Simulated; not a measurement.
A made-up structure of C₃H₂Se, closed shell:

```xyz
6
angstrom
Se 2.6282 0.5101 0.0216
C -0.3580 -0.2225 0.5908
C 0.8047 -0.1426 -0.2049
C -0.2918 0.4616 -0.6417
H 1.8440 -0.3873 -0.3639
H -0.7714 1.0540 -1.4061
```

It is relaxed with PBE-D4/def2-SVP and then PBE0-D4/def2-TZVP. Atoms count as bonded within 1.22 times the sum of their covalent radii (H–H: 0.88 Å). The end point is not checked to be a true minimum.

Task: Does its bonding change? (Judge from chemistry; the calculation decides.)

Result: Computed: Yes. Formed: none; broken: C3–H5.

Where it ends: The first stage lowers the energy by 4.95 eV in 17 steps. It ends as C₃H₂Se ([SeH][C]1[C][CH]1):
```
atom    x (Å)    y (Å)    z (Å)
 Se1   2.5106   0.3393  -0.4989
  C2  -0.4329  -0.4962   0.1691
  C3   0.6926   0.2125  -0.3365
  C4  -0.5300   0.6774  -0.5808
  H5   2.7790  -0.8849   0.2759
  H6  -1.1636   1.4250  -1.0330
```

Labels in which every atom is bracketed show which atoms are joined, not bond orders.

For scale, one of the runs: PBE0-D4/def2-TZVP relaxation, 153 basis functions, launched by `dft run in.yaml --threads 2 --pin off --events-out ev --progress --plain --max-ram 4352MiB`. The run took about 26 s on 2 CPU threads of an Arm Neoverse V2 (shared host).
